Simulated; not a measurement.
A nudged elastic band was laid between two geometries of CH3Cl2Ga + H2 (9 atoms, charge 0, multiplicity 1).

The calculation used RHF/def2-SVP.

```yaml
movable_images: 9
climbing_image: yes
spring: 5.0 eV/Å²
optimiser: quadratic models (default)
start_path: through a guess of the saddle point
force_threshold: 0.05 eV/Å
iteration_limit: 60
end_points: relaxed
```

First end point:

```xyz
9
Properties=species:S:1:pos:R:3
Ga 0.013 -0.441 0.023
Cl -0.059 -0.900 2.130
C 1.687 -0.079 -0.929
H 2.120 -1.023 -1.268
H 1.509 0.547 -1.803
H 2.407 0.408 -0.272
Cl -1.907 -0.477 -0.957
H -0.193 2.774 0.757
H -0.128 2.448 1.427
```

Last end point:

```xyz
9
Properties=species:S:1:pos:R:3
Ga 0.155 1.080 -0.464
Cl 0.144 0.217 2.549
C 1.740 0.052 -1.025
H 1.578 -1.019 -0.902
H 1.947 0.244 -2.081
H 2.624 0.345 -0.455
Cl -1.769 0.004 -0.549
H 0.010 2.606 -0.163
H -0.982 -0.274 2.197
```

What changes between the two ends?

Bonds broken: Ga1–Cl2, H8–H9. Bonds formed: Ga1–H8, Cl2–H9. CH3Cl2Ga + H2 becomes CH4ClGa + ClH.

Give the energies along the band, and the barrier.

The run converged. The highest image is number 4 of 0 to 10, 1.89 eV above the first end and 1.06 eV above the last; the last end lies 0.83 eV above the first. Neighbouring images differ by up to 1.2 eV, so the band resolves the path poorly. A vibrational analysis at the climbing image gives one clearly imaginary mode, 1518i cm⁻¹: a first-order saddle point. The orbitals stay closed-shell, which can raise the energy where a bond breaks towards radicals; this wasn't checked here.

```tsv
image	path coordinate (Å)	energy (eV)	Ga1–Cl2 (Å)	H8–H9 (Å)	Ga1–H8 (Å)
0	0.00	0.00	2.16	0.75	3.30
1	0.59	0.01	2.16	0.75	2.95
2	1.18	0.11	2.17	0.75	2.47
3	1.78	0.67	2.26	0.77	2.03
4	2.37	1.89	2.52	1.09	1.71
5	2.96	1.20	2.86	1.75	1.59
6	3.55	0.95	3.05	2.40	1.57
7	4.15	0.89	3.12	3.08	1.57
8	4.74	0.88	3.11	3.43	1.56
9	5.33	0.85	3.12	3.68	1.56
10	5.92	0.83	3.13	3.85	1.56
```

What is the geometry of the highest image?


```xyz
9
Properties=species:S:1:pos:R:3
Ga -0.034 0.436 -0.171
Cl -0.009 -0.112 2.290
C 1.714 0.051 -0.970
H 1.921 -1.017 -0.895
H 1.720 0.330 -2.025
H 2.506 0.596 -0.456
Cl -1.954 -0.154 -0.955
H -0.236 1.891 0.711
H -0.178 1.236 1.579
```

The run took 2 min on 2 threads of Intel(R) Xeon(R) 6975P-C (Granite Rapids) (shared host), peak memory 0.27 GiB.
